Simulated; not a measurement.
The numbers below are computed, except where a source is named.
Species: Sb. Configuration: [Kr] 4d10 5p3 6s2 (not the ground configuration). Code: a radial shooting solver on a logarithmic mesh with Libxc functionals. Model: scalar-relativistic Kohn-Sham, PBE, spin-polarised, spherical densities, point nucleus; open shells are filled with parallel spins first (spin-orbit coupling, left out, can overturn this in heavy ions).

Normalised radial functions P(r) = r R(r), r in bohr:

```
   r/bohr * 4p up, o 5p up (the largest magnitude, 1.24, reaches the edge; | marks zero, & curves that meet)
 0.002932                             &
  0.00344                             &
 0.004005                             &
   0.0047                             &
 0.005471                             &
 0.006421                             o*
 0.007475                             o*
 0.008772                             o*
  0.01021                             o*
  0.01198                             |o*
  0.01395                             |o*
  0.01637                             |o *
  0.01906                             |o *
  0.02237                             |o  *
  0.02604                             | o  *
  0.03031                             | o   *
  0.03557                             | o    *
  0.04141                             |  o    *
   0.0486                             |  o     *
  0.05657                             |  o      *
  0.06639                             |  o      *
  0.07729                             |  o     *
   0.0907                             | o    *
   0.1056                             |o   *
   0.1239                             &
   0.1442                         *  o|
   0.1693                    *     o  |
   0.1971                *        o   |
   0.2313              *         o    |
   0.2692               *         o   |
   0.3159                   *      o  |
   0.3678                         *  o|
   0.4316                             | o  *
   0.5025                             |    o        *
   0.5897                             |      o              *
   0.6865                             |      o                  *
   0.7991                             |     o                    *
   0.9378                             |  o                    *
    1.092                           o |                  *
    1.281                      o      |             *
    1.492                  o          |        *
     1.75               o             |    *
    2.038             o               | *
    2.391              o              |*
    2.784               o             *
    3.267                  o          *
    3.803                      o      *
    4.463                        o    *
    5.195                          o  *
    6.097                            o*
    7.098                            o*
    8.329                             &
    9.697                             &
    11.38                             &
    13.25                             &
    15.55                             &
     18.1                             &
```

4p up: eigenvalue -112.32 eV, 2 radial nodes at r = 0.126, 0.395 bohr, <r> = 0.852 bohr, 90 % of the charge inside 1.25 bohr. 5p up: eigenvalue -12.191 eV, 3 radial nodes at r = 0.125, 0.383, 1.03 bohr, <r> = 2.49 bohr, 90 % of the charge inside 3.65 bohr.

Timing: the run behind this took 0.32 s of wall time on one thread (processor not recorded).
